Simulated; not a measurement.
Species: Ra48+. Configuration: [Kr] 4d4.

Calculated with a radial shooting solver on a logarithmic mesh with Libxc functionals: Dirac Kohn-Sham, PBE, spin-unpolarised, spherical densities, point nucleus; open shells are shared between the two j in proportion to 2j + 1.

Energy parts (hartree):
| part | energy |
|---|---|
| total | -23438.5926 |
| kinetic | 28431.7102 |
| electron-nucleus | -56377.2692 |
| Hartree | 4851.0943 |
| exchange-correlation | -344.1279 |

Orbitals (lengths in bohr, moments of r in powers of bohr):
orbital  occ.  eigenvalue (hartree)      <r^2>
1s1/2       2             -3910.767  0.0002958
2s1/2       2             -789.6886   0.004387
2p1/2       2             -763.5478   0.003052
2p3/2       4             -650.4033   0.004220
3s1/2       2             -259.3505    0.02781
3p1/2       2             -247.7888    0.02506
3p3/2       4             -221.3672    0.03085
3d3/2       4             -203.2346    0.02318
3d5/2       6             -197.7202    0.02471
4s1/2       2             -118.2172     0.1124
4p1/2       2             -113.1010     0.1102
4p3/2       4             -104.6192     0.1284
4d3/2     1.6             -96.71309     0.1202
4d5/2     2.4             -94.95406     0.1252

The highest occupied level is 4d5/2 at -2583.8 eV. For comparison, the ionisation energy in NIST's Atomic Spectra Database is 2662 eV (theoretical). In exact Kohn-Sham theory the highest level is minus the ionisation energy, but local and semilocal functionals leave it too shallow, through self-interaction and a potential that decays too fast; potentials with the right tail come closer. The density falls to 0.001 e/bohr^3 at r = 0.90 bohr. Summed over all electrons, <r^2> = 1.954 bohr^2, which gives a Langevin (diamagnetic) susceptibility term of -1.55 x 10^-6 cm^3/mol.

Beside tabulated values, note that spin-unpolarised runs miss the spin-polarisation part of the exchange energy of open shells.

Timing: the calculation behind this took 0.1 s on one thread (processor not recorded).
